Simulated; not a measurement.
Task: Db2+, 103 electrons, occupied as [Rn] 5f14 6d2.5 7s0.5 (fractional occupations, a model configuration). Method: scalar-relativistic Kohn-Sham, PBEsol, spin-polarised, spherical densities, point nucleus; open shells are filled with parallel spins first (spin-orbit coupling, left out, can overturn this in heavy ions); computed with a radial shooting solver on a logarithmic mesh with Libxc functionals. Some entries of the table are withheld. Estimate them.

| orbital | occ. | eigenvalue (Ry) | <r^2> (bohr^2) |
|---|---|---|---|
| 1s up | 1 | -11931.96 | 0.0001741 |
| 1s down | 1 | -11931.96 | 0.0001741 |
| 2s up | 1 | -2355.914 | 0.002558 |
| 2s down | 1 | -2355.910 | 0.002558 |
| 2p up | 3 | -1838.367 | 0.002516 |
| 2p down | 3 | -1838.364 | 0.002516 |
| 3s up | 1 | -619.9037 | 0.01652 |
| 3s down | 1 | -619.9027 | 0.01652 |
| 3p up | 3 | -480.5716 | 0.01901 |
| 3p down | 3 | -480.5705 | 0.01901 |
| 3d up | 5 | -385.7799 | 0.01607 |
| 3d down | 5 | -385.7777 | 0.01607 |
| 4s up | 1 | -170.8547 | 0.07436 |
| 4s down | 1 | -170.8518 | 0.07436 |
| 4p up | 3 | -125.7235 | 0.09131 |
| 4p down | 3 | -125.7206 | 0.09131 |
| 4d up | 5 | -89.60502 | 0.09848 |
| 4d down | 5 | -89.60169 | 0.09848 |
| 4f up | 7 | -54.27416 | 0.09109 |
| 4f down | 7 | -54.27116 | 0.09109 |
| 5s up | 1 | -41.91405 | 0.2956 |
| 5s down | 1 | -41.90749 | 0.2956 |
| 5p up | 3 | -27.22230 | 0.3900 |
| 5p down | 3 | -27.21678 | 0.3900 |
| 5d up | 5 | -14.52785 | 0.5167 |
| 5d down | 5 | -14.52207 | 0.5164 |
| 6s up | 1 | -7.44590 | 1.373 |
| 6s down | 1 | -7.40530 | 1.360 |
| 6p up | 3 | -3.96673 | 2.243 |
| 6p down | 3 | -3.87704 | 2.196 |
| 5f up | 7 | -2.95064 | 0.9717 |
| 5f down | 7 | -2.92780 | 0.9528 |
| 7s up | 0.5 | -1.55704 | 8.314 |
| 6d up | 2.5 | (1) | 5.425 |
| 7s down | 0 | -1.38993 | 8.491 |
| 6d down | 0 | (2) | 5.386 |

Result: 
(1) 6d up eigenvalue (Ry): -1.39291
(2) 6d down eigenvalue (Ry): -1.23664

Run time: the calculation behind this took 0.56 s on one thread (processor not recorded).
